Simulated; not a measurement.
Start from `CC(C)(C)S` and change one atom or group to get `CC(C)(C)C[SiH3]`.

PBE0-D4/def2-TZVP geometries, multiplicity 1. Each molecule was computed in one conformer, which needn't be the lowest.

```tsv
property	`CC(C)(C)S`
size of the dipole moment (B3LYP/def2-TZVPP) / D	1.62
HOMO–LUMO gap (ωB97M-V/def2-TZVPP) / eV	11.07
size of the dipole moment (ωB97M-V/def2-TZVPP) / D	1.61
size of the dipole moment (PBE/def2-TZVPP) / D	1.62
LUMO energy (B3LYP/def2-TZVPP) / eV	0.16
HOMO–LUMO gap (PBE/def2-TZVPP) / eV	4.97
```

Problem. What does the change do to each property? (Estimate.)

Solution. The program gave:
```csv
property,`CC(C)(C)C[SiH3]`,shift
size of the dipole moment (B3LYP/def2-TZVPP) / D,0.94,-0.68
HOMO–LUMO gap (ωB97M-V/def2-TZVPP) / eV,12.74,1.67
size of the dipole moment (ωB97M-V/def2-TZVPP) / D,0.94,-0.67
size of the dipole moment (PBE/def2-TZVPP) / D,0.99,-0.63
LUMO energy (B3LYP/def2-TZVPP) / eV,0.40,0.24
HOMO–LUMO gap (PBE/def2-TZVPP) / eV,6.98,2.01
```

With PBE0 the HOMO falls by 1.67 eV and the LUMO rises by 0.22 eV, so the gap widens by about 1.89 eV. PBE moves the HOMO by -1.66 eV and ωB97M-V by -1.64 eV. Dipoles are sizes alone; their direction can turn.

B3LYP here is the variant with VWN-RPA as its local correlation; programs differ in this.

Positive LUMOs are unbound, so they and the gaps depend on the basis.

Wall-clock times of runs on species here (15 to 20 atoms): PBE0-D4/def2-TZVPP single point (2 runs), 4.3 s each on 2 to 4 threads, plus one NVIDIA H100 GPU for one of the runs; PBE0-D4/def2-TZVP vibrational analysis, 5.1 min on 4 threads. They ran on AMD EPYC 7R13 or Intel Xeon. The hosts and some GPUs were shared, so the times are rough. The program was a development build.
